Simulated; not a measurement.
The numbers below are computed, except where a source is named.
Valence configurations of the actinium ion Ac+ (all share [Rn]). Level of theory: scalar-relativistic Kohn-Sham, PBEsol, spin-polarised, spherical densities, finite nucleus; open shells are filled with parallel spins first (spin-orbit coupling, left out, can overturn this in heavy ions); Fermi nuclear charge, rms radius 5.6697 fm (a radial shooting solver on a logarithmic mesh with Libxc functionals). Energies are relative to 7s2; eigenvalues in eV for spin up.

7s2: E (eV) 0.000; moment (Bohr magnetons) 0; e(7s) -9.311
6d1 7s1: E (eV) 0.546; moment (Bohr magnetons) 2; e(6d) -7.907; e(7s) -9.175
7s1.5 7p0.5: E (eV) 1.732; moment (Bohr magnetons) 1; e(7p) -6.134; e(7s) -9.925
6d2: E (eV) 1.844; moment (Bohr magnetons) 2; e(6d) -7.171
5f1 7s1: E (eV) 3.109; moment (Bohr magnetons) 2; e(5f) -4.082; e(7s) -8.631
7s1 7p1: E (eV) 3.214; moment (Bohr magnetons) 2; e(7p) -6.557; e(7s) -10.427
5f1 7p1: E (eV) 6.518; moment (Bohr magnetons) 2; e(5f) -5.075; e(7p) -5.857
7p2: E (eV) 7.051; moment (Bohr magnetons) 2; e(7p) -7.100
5f1.5 7p0.5: E (eV) 7.112; moment (Bohr magnetons) 2; e(5f) -3.676; e(7p) -5.256
5f2: E (eV) 8.010; moment (Bohr magnetons) 2; e(5f) -2.769

NIST lists [Rn] 7s2 as the ground configuration; this level of theory agrees among the configurations tried. The energies are those of spherical high-spin densities, not of single terms.

Cost: 10 timed runs behind this took 0.32 to 0.43 s of wall time each (median 0.34 s), on one thread (processor not recorded).
